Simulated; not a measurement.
# Molecular dynamics of Si

input.yaml

```yaml
crystal:
  lattice:
    - [0.0, 5.605281, 5.605281]
    - [5.605281, 0.0, 5.605281]
    - [5.605281, 5.605281, 0.0]
  atoms:
    - { symbol: Si, position: [0.0, 0.0, 0.0] }
    - { symbol: Si, position: [0.125, 0.125, 0.125] }
    - { symbol: Si, position: [0.0, 0.0, 0.5] }
    - { symbol: Si, position: [0.125, 0.125, 0.625] }
    - { symbol: Si, position: [0.0, 0.5, 0.0] }
    - { symbol: Si, position: [0.125, 0.625, 0.125] }
    - { symbol: Si, position: [0.0, 0.5, 0.5] }
    - { symbol: Si, position: [0.125, 0.625, 0.625] }
    - { symbol: Si, position: [0.5, 0.0, 0.0] }
    - { symbol: Si, position: [0.625, 0.125, 0.125] }
    - { symbol: Si, position: [0.5, 0.0, 0.5] }
    - { symbol: Si, position: [0.625, 0.125, 0.625] }
    - { symbol: Si, position: [0.5, 0.5, 0.0] }
    - { symbol: Si, position: [0.625, 0.625, 0.125] }
    - { symbol: Si, position: [0.5, 0.5, 0.5] }
    - { symbol: Si, position: [0.625, 0.625, 0.625] }
basis:
  ecutwfc: 420.0
kpoints:
  mp_grid: { grid: [3, 3, 3] }
hamiltonian:
  xc: pbe
scf:
  occupations: { method: fermi_dirac, width: 0.3 }
  lower_state_search: "off"
md:
  timestep: 2
  n_steps: 150
  ensemble: nvt_langevin
  temperature: 300.0
  initial_velocities: maxwell_boltzmann
  seed: 719858
  friction: 0.02
  temperature_schedule: [{ n_steps: 150, end_temperature: 3500.0 }]
```

Command:

```bash
$ dft run input.yaml --threads 2 --pin off --max-ram 5120MiB --backend cpu --events-out ev --progress --plain --runs-dir out
```

It starts from a structure without forces on its atoms.

Output, in part (step lines):

```
md step     0: t =     0.00 fs  T =   281.3 K (target 300.0 K)  F+E_penalty+E_count = -10172.49024894 eV  E_kin = 0.581670 eV  (7 SCF iters)
md step     1: t =     2.00 fs  T =   294.7 K (target 310.7 K)  F+E_penalty+E_count = -10172.48107624 eV  E_kin = 0.609502 eV  (6 SCF iters)
md step     2: t =     4.00 fs  T =   311.2 K (target 332.0 K)  F+E_penalty+E_count = -10172.45355638 eV  E_kin = 0.643586 eV  (6 SCF iters)
md step     3: t =     6.00 fs  T =   266.3 K (target 353.3 K)  F+E_penalty+E_count = -10172.41145668 eV  E_kin = 0.550675 eV  (6 SCF iters)
md step     4: t =     8.00 fs  T =   241.2 K (target 374.7 K)  F+E_penalty+E_count = -10172.36165793 eV  E_kin = 0.498751 eV  (6 SCF iters)
md step     5: t =    10.00 fs  T =   268.9 K (target 396.0 K)  F+E_penalty+E_count = -10172.30267033 eV  E_kin = 0.556035 eV  (5 SCF iters)
md step     6: t =    12.00 fs  T =   245.6 K (target 417.3 K)  F+E_penalty+E_count = -10172.23521275 eV  E_kin = 0.507872 eV  (5 SCF iters)
md step     7: t =    14.00 fs  T =   228.1 K (target 438.7 K)  F+E_penalty+E_count = -10172.17011746 eV  E_kin = 0.471690 eV  (5 SCF iters)
[... lines left out ...]
md step   149: t =   298.00 fs  T =  3579.6 K (target 3468.0 K)  F+E_penalty+E_count = -10164.04562675 eV  E_kin = 7.403130 eV  (6 SCF iters)
md step   150: t =   300.00 fs  T =  3508.8 K (target 3489.3 K)  F+E_penalty+E_count = -10163.65512805 eV  E_kin = 7.256837 eV  (7 SCF iters)
```

The steps, from the saved trajectory:

```json
{"time (fs)": "0.0", "T (K)": "281", "potential energy less start (eV)": "0.000"}
{"time (fs)": "10.0", "T (K)": "269", "potential energy less start (eV)": "0.188"}
{"time (fs)": "20.0", "T (K)": "203", "potential energy less start (eV)": "0.451"}
{"time (fs)": "30.0", "T (K)": "324", "potential energy less start (eV)": "0.536"}
{"time (fs)": "40.0", "T (K)": "320", "potential energy less start (eV)": "0.681"}
{"time (fs)": "50.0", "T (K)": "325", "potential energy less start (eV)": "0.809"}
{"time (fs)": "60.0", "T (K)": "417", "potential energy less start (eV)": "0.851"}
{"time (fs)": "70.0", "T (K)": "581", "potential energy less start (eV)": "0.906"}
{"time (fs)": "80.0", "T (K)": "737", "potential energy less start (eV)": "1.232"}
{"time (fs)": "90.0", "T (K)": "625", "potential energy less start (eV)": "1.519"}
{"time (fs)": "100.0", "T (K)": "840", "potential energy less start (eV)": "1.394"}
{"time (fs)": "110.0", "T (K)": "1277", "potential energy less start (eV)": "1.394"}
{"time (fs)": "120.0", "T (K)": "853", "potential energy less start (eV)": "2.065"}
{"time (fs)": "130.0", "T (K)": "1018", "potential energy less start (eV)": "2.097"}
{"time (fs)": "140.0", "T (K)": "1204", "potential energy less start (eV)": "1.981"}
{"time (fs)": "150.0", "T (K)": "1092", "potential energy less start (eV)": "2.531"}
{"time (fs)": "160.0", "T (K)": "1122", "potential energy less start (eV)": "2.856"}
{"time (fs)": "170.0", "T (K)": "1110", "potential energy less start (eV)": "2.751"}
{"time (fs)": "180.0", "T (K)": "1670", "potential energy less start (eV)": "2.468"}
{"time (fs)": "190.0", "T (K)": "2387", "potential energy less start (eV)": "2.674"}
{"time (fs)": "200.0", "T (K)": "1998", "potential energy less start (eV)": "3.645"}
{"time (fs)": "210.0", "T (K)": "2214", "potential energy less start (eV)": "3.921"}
{"time (fs)": "220.0", "T (K)": "2416", "potential energy less start (eV)": "4.461"}
{"time (fs)": "230.0", "T (K)": "1885", "potential energy less start (eV)": "5.150"}
{"time (fs)": "240.0", "T (K)": "2209", "potential energy less start (eV)": "5.096"}
{"time (fs)": "250.0", "T (K)": "2565", "potential energy less start (eV)": "5.610"}
{"time (fs)": "260.0", "T (K)": "2324", "potential energy less start (eV)": "6.566"}
{"time (fs)": "270.0", "T (K)": "2811", "potential energy less start (eV)": "7.014"}
{"time (fs)": "280.0", "T (K)": "3403", "potential energy less start (eV)": "7.167"}
{"time (fs)": "290.0", "T (K)": "3908", "potential energy less start (eV)": "7.192"}
{"time (fs)": "300.0", "T (K)": "3509", "potential energy less start (eV)": "8.835"}
```

The run went to its last step. The schedule's set-point averaged 2700 K over the second half and the system 2305 K. A run of 0.3 ps of so small a system gives no equilibrium averages. Limits of this set-up: coarse k mesh.

Mean squared displacements from the first frame to the last, about the centre of mass: Si 0.40 Å².

Last frame:

```xyz
16
Lattice="0.0000 5.6053 5.6053 5.6053 0.0000 5.6053 5.6053 5.6053 0.0000" Properties=species:S:1:pos:R:3
Si -0.233 -0.230 1.131
Si 1.994 1.421 1.763
Si 3.775 3.006 0.688
Si 3.730 3.953 2.808
Si 3.273 -0.178 3.275
Si 4.708 1.633 4.962
Si 5.838 2.874 2.612
Si 7.540 3.581 4.564
Si 0.128 2.540 2.889
Si 1.203 4.136 4.347
Si 2.490 5.990 3.450
Si 4.840 6.938 4.167
Si 2.660 2.978 5.731
Si 4.464 4.218 7.168
Si 6.189 5.444 5.613
Si 7.377 7.234 7.138
```

The run took 24 min on 2 CPU threads of a shared host.
